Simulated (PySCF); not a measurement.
**Finite-field polarisability of Pb²⁺ (lead, charge +2)**

[Xe] 4f14 5d10 6s2, closed-shell 1S. All numbers are calculated (PySCF 2.14, scalar relativity by spin-free X2C-1e, in aug-cc-pwCVTZ-DK3). Frozen: [Xe] 4f14 5d10. Energy changes in a uniform field (μhartree):

```csv
axis,F (au),HF,MP2,CCSD,CCSD(T)
x,0.0036,-101.045,-99.115,-98.092,-98.092
x,0.0072,-404.211,-396.495,-392.405,-392.405
```

(1) Derive α along x at CCSD(T) from the two fields.

(2) And the mean polarisability at each level?

Answers

(1) With ΔE = −αF²/2 − γF⁴/24, α = −(16 ΔE(F) − ΔE(2F))/(6F²) = 15.14 bohr³.

(2) HF 15.59, MP2 15.30, CCSD 15.14, CCSD(T) 15.14 bohr³.
